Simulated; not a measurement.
A set of 12 reactions (atomization), with CCSD(T)/CBS values in kJ/mol:

```csv
reaction,ΔE
`OB(O)[Te][SiH3]` → B• + 5 H• + 2 O• + Si• + Te•,3570.9
`O[Si](O)(Cl)[SiH](F)Cl` → 2 Cl• + F• + 3 H• + 2 O• + 2 Si•,3821.5
`[CH3][GeH]([CH3])[Cl]` → 2 C• + Cl• + Ge• + 7 H•,3835.0
`CC#CC=S` → 4 C• + 4 H• + S•,3822.5
`C=CSBO` → B• + 2 C• + 5 H• + O• + S•,4016.4
`CNC[SiH2]Cl` → 2 C• + Cl• + 8 H• + N• + Si•,4576.7
`CO[Si](Cl)(Cl)N(C)C` → 3 C• + 2 Cl• + 9 H• + N• + O• + Si•,6514.5
`C=C([SeH])CO` → 3 C• + 6 H• + O• + Se•,4184.3
`NCN[SiH2]N` → C• + 9 H• + 3 N• + Si•,4909.6
`FB(F)c1ccccc1` → B• + 6 C• + 2 F• + 5 H•,6962.8
`COCCOCCOC` → 6 C• + 14 H• + 3 O•,9011.5
`Clc1ccc2ccccc2c1` → 10 C• + Cl• + 7 H•,8933.5
```

Isolated molecules relaxed with PBE0-D4/def2-TZVP; ΔE leaves out vibrations. CBS: MP2 limit from def2 TZ/QZ plus the TZ coupled-cluster correction, frozen cores. This one scheme is used for every species, atoms too. DFT in def2-TZVPP. B3LYP here is the variant with VWN-RPA as its local correlation; programs differ in this. No spin–orbit coupling; open shells (•) take unrestricted orbitals. Spin–orbit coupling would lower the free atoms: a little for B, C, Cl, F, O, S, Si; clearly for Ge, Se; strongly for Te. Elements past krypton have def2 core potentials. For Ge, Se, Te outer-core shells are correlated without core-valence functions, so the limit isn't a true one: a few kJ/mol of doubt a bond, and 10 to 20 or more in all where bonds break to atoms. Scalar relativity is left out up to krypton. Each species was taken in one conformer, which may not be the lowest.

(1) Give the mean, mean absolute and largest difference (level minus CCSD(T)/CBS, kJ/mol) for: PBE-D4, r2SCAN-D4, PBE0-D4, B3LYP-D4, ωB97M-V, PBE, r2SCAN, HF/def2-TZVPP, SCS-MP2/def2-TZVPP, MP2/def2-QZVPP, SCS-MP2/def2-QZVPP, HF/CBS(def2), MP2/CBS(def2), CCSD/CBS(def2). (An estimate is asked.)

The largest T1 diagnostic in the set is 0.016, for `CC#CC=S` (customary mark 0.02).

CCSD(T)/CBS is a level of theory with its own doubt, and the functionals carry their triple-zeta basis error, so these figures describe this set and don't rank the functionals.

## Answers

(1) The program gave:
```
             level     mean  mean absolute  largest
            PBE-D4    139.9          139.9    430.8
         r2SCAN-D4     24.3           32.7    133.3
           PBE0-D4     36.2           56.2    237.0
          B3LYP-D4      0.2           25.4    -68.3
           ωB97M-V     17.6           24.6     59.2
               PBE    106.9          109.4    367.3
            r2SCAN     15.7           30.5    116.2
     HF/def2-TZVPP  -1458.7         1458.7  -2504.9
SCS-MP2/def2-TZVPP    -70.8           70.8   -122.6
    MP2/def2-QZVPP     62.5           69.7    231.9
SCS-MP2/def2-QZVPP     21.8           23.4     63.5
      HF/CBS(def2)  -1451.1         1451.1  -2494.6
     MP2/CBS(def2)    120.0          120.0    320.2
    CCSD/CBS(def2)    -90.1           90.1   -193.4
```

Wall-clock times of runs on species here (9 to 23 atoms): PBE-D4/def2-TZVPP single point (12 runs), 2.2 to 6 s each on 2 to 5 threads, plus one NVIDIA H100 GPU for 5 of the runs; r2SCAN-D4/def2-TZVPP single point (12 runs), 2.7 to 8 s each on 2 to 5 threads, plus one NVIDIA H100 GPU for 5 of the runs; B97M-V/def2-TZVPP single point (8 runs), 2.7 to 15 s each on 2 to 5 threads, plus one NVIDIA H100 GPU for 4 of the runs; wB97M-V/def2-TZVPP single point (12 runs), 3.8 to 17 s each on 2 to 5 threads, plus one NVIDIA H100 GPU for 5 of the runs; PBE0-D4/def2-TZVP relaxation (12 runs), 15 to 72 s each on 2 to 5 threads, plus one NVIDIA H100 GPU for 5 of the runs; PBE0-D4/def2-TZVP vibrational analysis (5 runs), 2.3 to 3.4 min each on 2 to 4 threads, plus one NVIDIA H100 GPU for one of the runs. They ran on various AMD EPYC and Arm Neoverse processors (where recorded). Some hosts and some GPUs were shared, and the program was a development build.
